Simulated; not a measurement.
Reactions of BFH4SSi, SMILES `FB[SiH2]S`.

Calculated with an electronic-structure code (gas phase, PBE0-D4/def2-TZVP geometries, no zero-point term in ΔE). CCSD(T)/CBS adds triple-zeta CCSD(T) − MP2 to the extrapolated MP2 energy (def2 sets, frozen cores). This one scheme is used for every species. DFT in def2-TZVPP. B3LYP here is the variant with VWN-RPA as its local correlation; programs differ in this. For Ga, Se outer-core shells are correlated without core-valence functions, which leaves a few kJ/mol of doubt a bond. Scalar relativity is left out up to krypton. One conformer a species, not always the lowest. Close contacts that the SMILES don't draw, and that count in the energies: S···Al 2.50 Å in `N[SiH2][AlH][SiH2]S`.

```csv
reaction,B3LYP-D4 (kcal/mol),ωB97X-V (kcal/mol),PBE0-D4 (kcal/mol),HF/CBS(def2) (kcal/mol),CCSD(T)/CBS(def2) (kcal/mol)
`FB[SiH2]S` + `[OH][AlH2]` → `[AlH2][O][SiH2]S` + `BF`,-35.7,-35.2,-32.3,-42.5,-36.0
`FB[SiH2]S` + `O[SiH2][SiH3]` → `[SiH3][SiH2]O[SiH2]S` + `BF`,-35.8,-34.7,-32.0,-39.9,-35.6
`FB[SiH2]S` + `Cl[BH][GaH2]` → `S[SiH2][GaH2]` + `FBBCl`,-8.3,-7.6,-8.3,-8.5,-7.4
`FB[SiH2]S` + `N[SiH2][AlH][SeH]` → `N[SiH2][AlH][SiH2]S` + `FB[SeH]`,1.4,1.2,-1.7,9.8,1.0
```

Largest T1 diagnostic: 0.014, for `Cl[BH][GaH2]`.

Wall-clock times of runs on species here (4 to 13 atoms): PBE0-D4/def2-TZVPP single point (12 runs), 0.3 to 6 s each; PBE0-D4/def2-TZVP vibrational analysis (10 runs), 2.1 s to 3.9 min each. They ran on 2 to 4 threads of various AMD EPYC and Arm Neoverse processors (where recorded). Some hosts were shared with other jobs. The program was a development build.
